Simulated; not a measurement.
An input meant for Li₃F₃ (charge 0, singlet; atoms displaced at random, 0.03 Å in each coordinate).

```yaml
crystal:
  periodic: [false, false, false]
  atoms:
    - {symbol: Li, position_ang: [3.313902, 1.043176, 1.047484]}
    - {symbol: Li, position_ang: [-2.707073, -0.125074, 2.455588]}
    - {symbol: Li, position_ang: [-0.694647, -0.875546, -3.454421]}
    - {symbol: F, position_ang: [2.938638, 0.147451, -2.632553]}
    - {symbol: F, position_ang: [0.671503, 0.902211, 3.738828]}
    - {symbol: F, position_ang: [-3.549778, -1.208227, -1.142082]}
basis:
  gaussian: {orbitals: STO-3G, final_grid: {core_spheres: 8, valence_spheres: 7, degree: 23}, nuclear_model: gaussian}
hamiltonian: {xc: {name: r2SCANh}, dispersion: d3bjatm}
scf: {lower_state_search: off}
output: {forces: true}
```

```sh
$ dft run in.yaml --threads 4 --pin off --events-out ev --progress --plain --max-ram 3916MiB
```

Shortened log:

```
Functional definition: r2SCANh
387 factors; integrals over basis functions are off by at most 1.4e-4 eV
mean field evaluation 1: about -8600.4771 eV, gradient 2.4e1 eV
mean field evaluation 2: about -7762.2350 eV, gradient 7.0e1 eV
mean field evaluation 4: about -7794.7263 eV, gradient 1.6e2 eV
mean field evaluation 8: about -8619.0383 eV, gradient 2.1e0 eV
mean field evaluation 16: about -8619.0788 eV, gradient 1.8e-6 eV
mean field -8619.07876060 eV, -316.7453022305 hartree, gradient 1.8e-6 eV, S^2 0.000000; 0 other end points of the search recorded, 0 dependent functions left out
reference -8619.07878090 eV, -316.7453029767 hartree; 18, 18 occupied and 12, 12 virtual orbitals, 387 factors
Total energy: -8619.14224613 eV, -316.7476352808 hartree
Atom 0 at     3.313902     1.043176     1.047484 Å, force    -0.843259    -0.282490    -0.261843 eV/Å
Atom 1 at    -2.707073    -0.125074     2.455588 Å, force     0.760852     0.029010    -0.544698 eV/Å
Atom 2 at    -0.694647    -0.875546    -3.454421 Å, force     0.016142     0.160641     0.941498 eV/Å
Atom 3 at     2.938638     0.147451    -2.632553 Å, force    -0.605969    -0.002466     0.615490 eV/Å
Atom 4 at     0.671503     0.902211     3.738828 Å, force    -0.187876    -0.193118    -0.849424 eV/Å
Atom 5 at    -3.549778    -1.208227    -1.142082 Å, force     0.860109     0.288423     0.098977 eV/Å
Dipole moment:    -0.039490     0.045432     0.023329 e Å
Checks for a lower state left out: stability, starts, cluster_reference, orbital_swaps, neighbouring_geometries, increment
```

In this input the geometry is stretched to more than twice its size. The calculation finished and met its thresholds. The result belongs to that input, not to the species as meant.

Time and hardware: the run behind this (6 atoms in its input) took 0.55 s of wall time on 4 threads of Arm Neoverse V2. The host was shared with other jobs. The program was a development build.
